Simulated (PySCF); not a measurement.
Coordinates in bohr (charge 0 multiplicity 8):
```
Cm    0.0000   -0.0205    0.0000
H    -0.0037    1.6757    3.3643
H     2.9155    1.6757   -1.6789
H    -2.9117    1.6757   -1.6854
```

These are results of UPBE in PySCF with Cm Stuttgart RSC 1997 with ECP60, H def2-TZVP; scalar-relativistic core potentials, no spin–orbit coupling; density-fitted integrals, not measurements.

This geometry of CmH₃ is a stationary point at this level.

Q: What is the point group?

A: C3v.

Q: Is it a minimum?

A: Yes: all harmonic wavenumbers are real.

Q: List the harmonic modes with their infrared intensities.

A: 
| symmetry | ω (cm⁻¹) | IR (km/mol, summed over degenerate members) |
| --- | --- | --- |
| a1 | 412 | 149 |
| e | 543 | 41.1 |
| e | 1410 | 1227 |
| a1 | 1458 | 167 |

Q: Give the ideal-gas entropy at 298.15 K and 1 bar by parts.

A: translation 177.7, rotation 65.2, vibration 8.7, spin 17.3; total 268.9 J/(mol K).

In C3v the vibrations span 2a1 + 2e.

Only a few start shapes were tried, so a lower isomer may exist. With open d or f shells other occupations or spin states may lie lower. The pruned grid is coarse for the open f shell: energies are uncertain by about 2 kJ/mol and soft modes are noisy. With an element this heavy the missing spin–orbit coupling can shift these numbers.

Run time: the PySCF run behind this (4 atoms in its input) took 26 s (wall time) on 4 threads (processor not recorded).
